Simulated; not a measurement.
Values are calculated unless marked as measured or tabulated.
Question: All-electron atom: Hs III in [Rn] 5f14 6d5 7s1. Level of theory: Dirac Kohn-Sham, AM05, spin-unpolarised, spherical densities, finite nucleus; open shells are shared between the two j in proportion to 2j + 1; Fermi nuclear charge, rms radius 5.97 fm (estimated from 0.836 A^(1/3) + 0.57 fm) (a radial shooting solver on a logarithmic mesh with Libxc functionals).

Spin-orbit splittings of the eigenvalues, e(l+1/2) - e(l-1/2), with zeta = 2 splitting/(2l+1) and mean radii in bohr:

shell  occ.  splitting (eV)  zeta (eV)  <r> j=l-1/2  <r> j=l+1/2
2p        6               ?          ?      0.03388      0.04655
3p        6            2115       1410       0.1057       0.1283
3d       10           378.2      151.3       0.1095       0.1158
4p        6           593.6      395.7       0.2405       0.2824
4d       10           99.57      39.83       0.2742       0.2857
4f       14           28.84      8.239       0.2655       0.2709
5p        6           165.2      110.2       0.4978       0.5824
5d       10           23.84      9.536       0.6224       0.6492
5f       14           4.504      1.287       0.7928       0.8135
6p        6           30.79      20.53        1.110        1.354
6d        5           2.295     0.9178        1.822        1.938
7p        0           3.714      2.476        2.921        3.532

Estimate the 2p splitting.

Answer: 8821 eV (zeta = 5881 eV).

Time and hardware: the calculation behind this took 0.2 s on one thread of Arm Neoverse V2. The host was shared with other jobs.
